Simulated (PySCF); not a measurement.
H4AsSi, doublet, at a GFN2-xTB geometry.

Here is a job for PySCF.
```python
from pyscf import gto, scf, dft

mol = gto.Mole()
mol.atom = '''
    Si   -1.403295   -0.534621    0.038975
    As    0.728614    0.324234   -0.023354
    H    -1.673133   -1.318331    1.252156
    H    -2.368384    0.569103    0.005921
    H    -1.705114   -1.414749   -1.098573
    H     1.348493   -1.051041    0.065542
'''
mol.basis = 'def2-svp'
mol.charge = 0
mol.spin = 1
mol.verbose = 4
mol.build()

mf = dft.UKS(mol)
mf.xc = 'revpbe'
mf = mf.density_fit(auxbasis='def2-universal-jkfit')
mf.kernel()
```

### Question
What does this run give for the HOMO energy, nuclear repulsion energy?

### Answer

```
Item                            Value
------------------------  -----------
HOMO energy                  -5.72 eV
nuclear repulsion energy  153.4050 Eh
```

These values belong to the state on which the SCF converged, which isn't shown to be the lowest.
